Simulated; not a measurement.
Species: Cn XXIII. Configuration: [Hg] 5f(5/2: 5, 7/2: 4) 6p(1/2: 1, 3/2: 0) (not the ground configuration). Method: Dirac Kohn-Sham, BLYP, spin-unpolarised, spherical densities, finite nucleus; Fermi nuclear charge, rms radius 6.07 fm (estimated from 0.836 A^(1/3) + 0.57 fm); computed with a radial shooting solver on a logarithmic mesh with Libxc functionals.

Unscreened Slater integrals over Kohn-Sham orbitals (eV). Large and small components are both included. Empty in this configuration: 6p3/2.

| integral | value |
|---|---|
| F0(6p1/2,6p1/2) | 28.051 |
| F0(6p1/2,5f7/2) | 31.360 |
| G4(6p1/2,5f7/2) | 6.4027 |
| F0(6p1/2,5f5/2) | 31.506 |
| G2(6p1/2,5f5/2) | 7.6858 |
| F0(6p1/2,6s1/2) | 28.535 |
| G1(6p1/2,6s1/2) | 19.894 |
| F0(6p1/2,6p3/2) | 26.000 |
| G2(6p1/2,6p3/2) | 12.138 |
| F0(5f7/2,5f7/2) | 37.984 |
| F2(5f7/2,5f7/2) | 19.713 |
| F4(5f7/2,5f7/2) | 13.359 |
| F6(5f7/2,5f7/2) | 10.029 |
| F0(5f7/2,5f5/2) | 38.293 |
| F2(5f7/2,5f5/2) | 19.849 |
| F4(5f7/2,5f5/2) | 13.446 |
| G2(5f7/2,5f5/2) | 19.777 |
| G4(5f7/2,5f5/2) | 13.405 |
| G6(5f7/2,5f5/2) | 10.063 |
| F0(5f7/2,6s1/2) | 32.134 |
| G3(5f7/2,6s1/2) | 7.8767 |
| F0(5f7/2,6p3/2) | 28.366 |
| F2(5f7/2,6p3/2) | 11.786 |
| G2(5f7/2,6p3/2) | 4.5109 |
| G4(5f7/2,6p3/2) | 3.9532 |
| F0(5f5/2,5f5/2) | 38.614 |
| F2(5f5/2,5f5/2) | 20.004 |
| F4(5f5/2,5f5/2) | 13.551 |
| F0(5f5/2,6s1/2) | 32.292 |
| G3(5f5/2,6s1/2) | 7.5956 |
| F0(5f5/2,6p3/2) | 28.475 |
| F2(5f5/2,6p3/2) | 11.663 |
| G2(5f5/2,6p3/2) | 4.3091 |
| G4(5f5/2,6p3/2) | 3.8089 |
| F0(6s1/2,6s1/2) | 29.056 |
| F0(6s1/2,6p3/2) | 26.345 |
| G1(6s1/2,6p3/2) | 14.569 |
| F0(6p3/2,6p3/2) | 24.509 |
| F2(6p3/2,6p3/2) | 13.430 |

Timing: the run behind this took 0.25 s of wall time on one thread (processor not recorded).
